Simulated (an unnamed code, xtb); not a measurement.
Two structures of BGeH5OSi

Structure a: a singlet given by its coordinates. Structure b: `[BH]1O[SiH2][GeH2]1`, a singlet. Both are isolated molecules in the gas phase, relaxed with BLYP-D3(BJ)/def2-SVP.

a (Å):

```json
{"atom": "B", "x (Å)": "-0.0112", "y (Å)": "-2.6540", "z (Å)": "-0.3762"}
{"atom": "Ge", "x (Å)": "0.6387", "y (Å)": "-0.1411", "z (Å)": "-2.8366"}
{"atom": "O", "x (Å)": "0.4064", "y (Å)": "-1.4745", "z (Å)": "-0.9102"}
{"atom": "Si", "x (Å)": "1.1428", "y (Å)": "0.0872", "z (Å)": "-0.4515"}
{"atom": "H", "x (Å)": "0.1169", "y (Å)": "-2.8326", "z (Å)": "0.8217"}
{"atom": "H", "x (Å)": "-0.4938", "y (Å)": "-3.4825", "z (Å)": "-1.1208"}
{"atom": "H", "x (Å)": "-0.8357", "y (Å)": "0.4397", "z (Å)": "-2.4883"}
{"atom": "H", "x (Å)": "0.2802", "y (Å)": "0.6656", "z (Å)": "0.6370"}
{"atom": "H", "x (Å)": "2.4781", "y (Å)": "-0.2446", "z (Å)": "0.1581"}
```

Close contacts (Å): B1–O3 1.36, Ge2–O3 2.35, Ge2–Si4 2.45, O3–Si4 1.79, B1–H5 1.22, B1–H6 1.21, Ge2–H7 1.62, Si4–H8 1.50, Si4–H9 1.50.

b (Å):

```xyz
9

B     0.6701    1.0187   -0.7433
Ge    1.3292    0.7855   -2.7693
O     0.8058   -0.2350   -0.2358
Si    1.4304   -1.2863   -1.5186
H     0.2583    1.9416   -0.0730
H     0.4422   -2.3991   -1.7155
H     2.7224   -1.8769   -1.0331
H     2.6853    1.3752   -3.2527
H     0.3259    0.8332   -3.9576
```

Problem. Estimate which is lower in electronic energy at CCSD(T)/def2-SVP + ΔMP2/def2-TZVPP, and by roughly how much.

Solution. The CCSD(T)/def2-SVP + ΔMP2/def2-TZVPP calculation puts structure b lower, by 0.894 eV.

Level by level:

```
                             level              geometry  E(b) − E(a) (eV)  departure from the last row (eV)  job, with rough time for the two
              BLYP-D3(BJ)/def2-SVP  BLYP-D3(BJ)/def2-SVP              −0.449                            +0.445                optimisation, 28 s
                       HF/def2-SVP  BLYP-D3(BJ)/def2-SVP              −0.604                            +0.290           part of the CCSD(T) run
                      MP2/def2-SVP  BLYP-D3(BJ)/def2-SVP              −0.902                            −0.008           part of the CCSD(T) run
                  CCSD(T)/def2-SVP  BLYP-D3(BJ)/def2-SVP              −0.773                            +0.121                      single point
CCSD(T)/def2-SVP + ΔMP2/def2-TZVPP  BLYP-D3(BJ)/def2-SVP              −0.894                                                  single point, 27 s
```

The levels shown agree on the order. The largest departure from CCSD(T)/def2-SVP + ΔMP2/def2-TZVPP is that of BLYP-D3(BJ)/def2-SVP, 0.445 eV. Levels run at GFN2-xTB geometries aren't shown. The last row adds to CCSD(T) the change of the MP2 difference between the two basis sets, here −0.121 eV.

With harmonic frequencies from BLYP-D3(BJ)/def2-SVP (ideal gas, rigid rotor, one conformer each, 600 K, 1 atm): on the last row, ΔE + ΔZPE = −0.889, ΔH = −0.916, ΔG = −0.759 eV.

The correlated steps freeze 16 core orbitals; the filled d shell of Ge is correlated, in a basis made for valence electrons. Mirror images aren't counted in ΔG. Codes used: unnamed code; the last row on 2 threads of Arm Neoverse V1 on a shared host.
